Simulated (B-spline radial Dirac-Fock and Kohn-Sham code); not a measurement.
## Am¹⁷⁺: eigenvalues, ΔSCF and the reference

System: Am¹⁷⁺, configuration [Xe] 4f14 5d10.

The density-functional columns are spherical, spin-unpolarised Dirac-Kohn-Sham results without Breit or QED terms: −ε is minus the orbital energy of the initial state and ΔSCF the difference of two total energies. The reference in the last column comes from relaxed Dirac-Fock hole states (ΔSCF) with Breit and QED corrections and a finite nucleus. All numbers are from a radial atomic solver, in eV; a selection of levels is shown. The Kohn-Sham columns are given as differences from the reference. For the 1s level of heavy atoms much of the gap between ΔSCF and the reference is the Breit and QED part, -824.4 eV here; for other levels the error of the functional can be larger.

```
     level  LDA −ε − DF  LDA ΔSCF − DF  Dirac-Fock
    K (1s)         +3.0         +824.4    125314.0
   L1 (2s)       -193.7          -27.9     24156.2
L2 (2p1/2)       -114.3         +101.8     23293.6
L3 (2p3/2)       -163.2           +2.7     18853.0
   M1 (3s)       -127.5          -71.3      6483.1
M2 (3p1/2)       -101.4          -40.8      6092.5
M3 (3p3/2)       -103.9          -51.5      5051.7
M4 (3d3/2)        -78.8          -16.9      4442.3
M5 (3d5/2)        -82.1          -23.0      4237.6
   N1 (4s)        -78.6          -49.7      1965.8
N2 (4p1/2)        -67.6          -38.4      1787.5
N3 (4p3/2)        -66.0          -39.2      1508.3
N4 (4d3/2)        -51.1          -24.0      1225.4
N5 (4d5/2)        -50.9          -24.4      1174.5
N6 (4f5/2)        -28.8           -1.3       799.8
N7 (4f7/2)        -29.2           -2.0       786.6
   O1 (5s)        -31.5          -14.4       697.2
O2 (5p1/2)        -25.3           -8.6       623.0
O3 (5p3/2)        -26.0          -10.6       551.4
O4 (5d3/2)        -13.3           +1.2       435.8
O5 (5d5/2)        -13.5           +0.7       424.3
```

For the outermost level NIST gives 424 ± 3 eV (theoretical); the differences from it are LDA −ε -13.16, LDA ΔSCF +1.02, Dirac-Fock +0.33 eV.

Values without a named source are computed, but for edge energies of neutral atoms, which are taken from tables.
